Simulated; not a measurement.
All-electron atom: Es LXXI in [Ar] 3d10 4s1. Calculated with a radial shooting solver on a logarithmic mesh with Libxc functionals: non-relativistic Kohn-Sham, PBE, spin-polarised, spherical densities, point nucleus; open shells are filled with parallel spins first (spin-orbit coupling, left out, can overturn this in heavy ions); relativity is left out, which matters for an element this heavy.

Unscreened Slater integrals over Kohn-Sham orbitals (hartree). They are taken over the spin-up orbitals.

integral     value
F0(4s,4s)   3.0900
F0(4s,3d)   3.9071
G2(4s,3d)  0.35301
F0(4s,3p)   3.8071
G1(4s,3p)  0.40133
F0(4s,3s)   3.7610
G0(4s,3s)  0.30178
F0(3d,3d)   7.2341
F2(3d,3d)   3.7516
F4(3d,3d)   2.4297
F0(3d,3p)   6.5766
F2(3d,3p)   3.1350
G1(3d,3p)   3.2152
G3(3d,3p)   2.1846
F0(3d,3s)   6.3369
G2(3d,3s)   2.2543
F0(3p,3p)   6.1933
F2(3p,3p)   3.1233
F0(3p,3s)   5.9964
G1(3p,3s)   3.8131
F0(3s,3s)   5.8379

The calculation behind this took 0.15 s of wall time on one thread (processor not recorded).
